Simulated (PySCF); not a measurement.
Phenyldichloroborane, C6H5BCl2.
Structure used (PBE0-D3(BJ)/def2-TZVP), in Å, numbered top down from 1:
```xyz
14
C6H5BCl2 angstrom
Cl     3.0845   -0.6104   -1.8295
B      2.3097    0.3801   -0.6075
Cl     3.2851    1.6360    0.1310
C      0.8397    0.1576   -0.2025
C      0.2323    0.9582    0.7730
C     -1.0877    0.7608    1.1373
C     -1.8292   -0.2445    0.5318
C     -1.2479   -1.0506   -0.4375
C      0.0722   -0.8504   -0.7997
H      0.8087    1.7437    1.2474
H     -1.5415    1.3900    1.8940
H     -2.8638   -0.4003    0.8162
H     -1.8267   -1.8358   -0.9095
H      0.5231   -1.4811   -1.5567
```

Computed at PBE0/pcSseg-2 (PySCF, non-relativistic), with Q(35Cl) = −0.0817 b, Q(11B) = 0.04059 b: Cl1, 35Cl (I = 3/2): χzz = -39.90 MHz, η = 0.592; B2, 11B (I = 3/2): χzz = 3.318 MHz, η = 0.766.

(1) Where would the pure quadrupole (NQR) lines of 35Cl at Cl1 fall for the rigid, isolated species?

(2) Find the zero-field quadrupole resonance frequencies of 11B at B2.

Answers

(1) From ν = (|χ|/2)√(1 + η²/3): ν = 21.08 MHz (chlorine bonded to B). For 37Cl the ratio of quadrupole moments, 0.7881, gives 16.62 MHz.

(2) From ν = (|χ|/2)√(1 + η²/3): ν = 1.814 MHz (three-coordinate boron).

In a crystal, neighbours and librations shift these lines. Isolated species at its PBE0-D3(BJ)/def2-TZVP geometry, gas phase.

The run behind these numbers computed NMR shieldings as well. The run took 2.8 min wall, 5.6 min CPU on Intel Xeon at 2.50 GHz, 2 threads, shared host with 64 logical CPUs at a one-minute load of 62, and the process peaked at 2.8 GiB of memory.
